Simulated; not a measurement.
Cartesian coordinates (Å):
```xyz
20

C      3.7264     0.0497     0.6364
O      3.0158    -1.1438     0.3893
C      1.6869    -1.0639     0.1840
C      0.9190     0.0446     0.1894
C     -0.5301     0.0800    -0.0429
C     -1.2930    -1.0518    -0.3994
C     -2.6684    -0.9574    -0.6010
C     -3.3269     0.2692    -0.4581
C     -2.5872     1.4019    -0.1107
C     -1.2100     1.3065     0.0929
H      4.7796    -0.2296     0.7701
H      3.6389     0.7531    -0.2111
H      3.3631     0.5530     1.5503
H      1.2765    -2.0607     0.0047
H      1.3811     1.0139     0.3884
H     -0.8065    -2.0209    -0.5278
H     -3.2338    -1.8512    -0.8771
H     -4.4051     0.3395    -0.6190
H     -3.0852     2.3681     0.0033
H     -0.6411     2.1996     0.3661
```
Charge 0, multiplicity 1.

These are frozen-core CCSD(T)/cc-pVDZ // B3LYP-D3(BJ)/def2-SVP values and carry that method's errors. The restricted HF reference is unstable towards unrestricted orbitals.

The HF energy comes out as -421.49791 Ha and the MP2 correlation energy comes out as -1.37298 Ha.

### Question
Estimate the CCSD correlation energy, the (T) correction, the total energy and the T1 diagnostic.

### Answer

The CCSD correlation energy is -1.44001 Ha and the (T) correction is -0.05920 Ha. The CCSD(T) total energy is -422.99712 Ha and the T1 diagnostic is 0.012.
